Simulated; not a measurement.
Results of a calculation; reference values are marked as such.
Kinetic energies: the exact non-interacting value of the Kohn-Sham orbitals and orbital-free approximations, as 100 (|E| - |E exact|)/|E exact|, negative where the magnitude is too small. Species: Po+ [Hg] 6p3; Sb3+ [Kr] 4d10 5s2; O4+ [He] 2s2; Cs+ [Xe]; Ca [Ar] 4s2. Code: a radial shooting solver on a logarithmic mesh with Libxc functionals. Model: non-relativistic Kohn-Sham, PBE, spin-polarised, spherical densities, point nucleus. Every spin shell is full or empty, so the densities are truly spherical. Functionals are evaluated on that one density, not self-consistently.

functional,Po+,Sb3+,O4+,Cs+,Ca
exact (hartree),20675.3,6311.25,68.2089,7553.29,676.672
Thomas-Fermi,-4.53,-5.26,-10.68,-5.17,-6.94
TF + vW,+30.29,+36.05,+78.66,+35.11,+49.72
TF + vW/9,-0.66,-0.67,-0.75,-0.69,-0.65
TF + vW/5,+2.43,+3.00,+7.19,+2.89,+4.39
LC94,+0.03,+0.07,-0.72,+0.05,+0.08
APBEK,+0.06,+0.13,-0.69,+0.09,+0.20
Perdew 92,-0.66,-0.66,-0.73,-0.68,-0.64
Thakkar,-0.78,-0.57,-0.53,-0.63,-0.21
Pearson,-0.81,-0.91,-4.82,-0.91,-1.41
LKT,+15.63,+19.06,+50.60,+18.48,+27.92
PG1,+12.18,+14.97,+43.38,+14.49,+22.42
DePristo-Kress,-0.19,-0.09,-2.04,-0.13,+0.01
Ernzerhof,-0.46,-0.39,+1.20,-0.43,-0.13

Cost: 5 timed runs behind this took 0.13 to 0.45 s of wall time each (median 0.31 s), on one thread (processor not recorded).
